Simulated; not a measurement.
## Nudged elastic band run: H8N2Si2

Input file:

```yaml
crystal:
  periodic: [false, false, false]
  atoms:
    - { symbol: "N", position_ang: [-1.099311, 0.956977, -0.61145] }
    - { symbol: "N", position_ang: [-0.099148, 0.103676, -0.101511] }
    - { symbol: Si, position_ang: [-0.112959, -0.246959, 1.604094] }
    - { symbol: Si, position_ang: [0.958949, -0.436631, -1.377406] }
    - { symbol: H, position_ang: [-2.04233, 0.568656, -0.448139] }
    - { symbol: H, position_ang: [-1.051335, 1.892339, -0.176164] }
    - { symbol: H, position_ang: [1.029676, -1.16978, 1.930177] }
    - { symbol: H, position_ang: [-1.42747, -0.883674, 1.997079] }
    - { symbol: H, position_ang: [0.00283, 1.032381, 2.402317] }
    - { symbol: H, position_ang: [1.644667, 0.725396, -2.049719] }
    - { symbol: H, position_ang: [0.204364, -1.209853, -2.42921] }
    - { symbol: H, position_ang: [1.992068, -1.332528, -0.740078] }
basis:
  gaussian: { orbitals: def2-SVP }
hamiltonian:
  xc: lda
neb:
  order_check: false
  images: 7
  f_tol: 0.03
  max_iterations: 60
  initial_path: idpp
  final_atoms:
    - { symbol: "N", position_ang: [-1.21412115, 0.97177383, -0.28205426] }
    - { symbol: "N", position_ang: [-0.13941565, 0.10600454, 0.00827486] }
    - { symbol: Si, position_ang: [-0.10085957, -0.27732899, 1.70851691] }
    - { symbol: Si, position_ang: [0.8865738, -0.39695656, -1.30560968] }
    - { symbol: H, position_ang: [-1.87140491, 0.54177862, -0.95224162] }
    - { symbol: H, position_ang: [-0.87930922, 1.86434181, -0.67868941] }
    - { symbol: H, position_ang: [1.07331138, -1.20023064, 1.92255671] }
    - { symbol: H, position_ang: [-1.36856461, -0.96615249, 2.14631772] }
    - { symbol: H, position_ang: [0.07404819, 0.96315232, 2.54724348] }
    - { symbol: H, position_ang: [1.50529084, 0.80955178, -1.97594536] }
    - { symbol: H, position_ang: [0.07322424, -1.10949303, -2.36328516] }
    - { symbol: H, position_ang: [1.96122765, -1.30644119, -0.77509418] }
```

Command:

```bash
$ dft run input.yaml --threads 2 --pin off --max-ram 3072MiB --backend cpu --events-out ev --progress --plain --runs-dir out
```

Output, in part (warnings, iteration lines, the closing report on the highest movable image, with atoms numbered from 0):

```
NEB end point (image 0): max|allowed force component| = 7.088e-3 eV/Å (the criterion of neb.relax_end_points is 1.000e-2)
NEB end point (image 8): max|allowed force component| = 7.897e-3 eV/Å (the criterion of neb.relax_end_points is 1.000e-2)
NEB iter   1: max|band force component| = 4.363e-1 eV/Å  barrier→ = 0.1465 eV  barrier← = 0.1465 eV  CI = image 4  Δτ_max = 0.0286 Å  (238 SCF iters)
NEB iter   2: max|band force component| = 3.484e-1 eV/Å  barrier→ = 0.1388 eV  barrier← = 0.1388 eV  CI = image 4  Δτ_max = 0.0705 Å  (198 SCF iters)
NEB iter   3: max|band force component| = 9.079e-2 eV/Å  barrier→ = 0.1372 eV  barrier← = 0.1373 eV  CI = image 4  Δτ_max = 0.0101 Å  (196 SCF iters)
NEB iter   4: max|band force component| = 3.225e-2 eV/Å  barrier→ = 0.1371 eV  barrier← = 0.1371 eV  CI = image 4  Δτ_max = 0.0024 Å  (184 SCF iters)
NEB iter   5: max|band force component| = 4.959e-3 eV/Å  barrier→ = 0.1371 eV  barrier← = 0.1371 eV  CI = image 4  Δτ_max = 0.0000 Å  (333 SCF iters)
Total energy: -18768.36797432 eV, -689.7248013996 hartree
Atom 0 at    -1.128225     0.939601    -0.443774 Å, force    -0.004992     0.004060    -0.001924 eV/Å
Atom 1 at    -0.107711     0.093130    -0.042572 Å, force     0.001794    -0.002656     0.000840 eV/Å
Atom 2 at    -0.108611    -0.261805     1.666396 Å, force     0.002723    -0.001841    -0.001014 eV/Å
Atom 3 at     0.936777    -0.426927    -1.340699 Å, force     0.001799    -0.001226     0.002794 eV/Å
Atom 4 at    -2.026624     0.549949    -0.734450 Å, force     0.000649    -0.001384     0.000264 eV/Å
Atom 5 at    -0.977866     1.949938    -0.447251 Å, force     0.001175    -0.000408     0.000374 eV/Å
Atom 6 at     1.044772    -1.186316     1.966470 Å, force     0.000891    -0.000353    -0.001064 eV/Å
Atom 7 at    -1.404382    -0.919999     2.074456 Å, force    -0.000526     0.001968     0.000448 eV/Å
Atom 8 at     0.033763     1.005043     2.474676 Å, force    -0.001680     0.000267    -0.000320 eV/Å
Atom 9 at     1.589306     0.759462    -2.007883 Å, force    -0.001336     0.000155    -0.000891 eV/Å
Atom 10 at     0.150645    -1.167880    -2.395113 Å, force    -0.000226     0.002123    -0.000797 eV/Å
Atom 11 at     1.998156    -1.334196    -0.770266 Å, force    -0.000272    -0.000705     0.001290 eV/Å
Dipole moment:    -0.218487     0.181587    -0.085947 e Å
```

The run converged. A vibrational analysis at the climbing image gives one clearly imaginary mode, 627i cm⁻¹: a first-order saddle point.

Final band (atoms are numbered from 1 in the order of the input):

```tsv
image	path coordinate (Å)	energy (kJ/mol)	height of N1 over the plane of its neighbours (Å)
0	0.00	0.0	0.36
1	0.14	0.5	0.34
2	0.29	2.4	0.29
3	0.43	8.9	0.16
4	0.57	13.2	0.00
5	0.71	8.9	-0.16
6	0.85	2.5	-0.29
7	1.00	0.5	-0.34
8	1.14	0.0	-0.36
```

The run took 44 s on 2 threads of Arm Neoverse V2, on a shared host, peak memory 0.14 GiB.
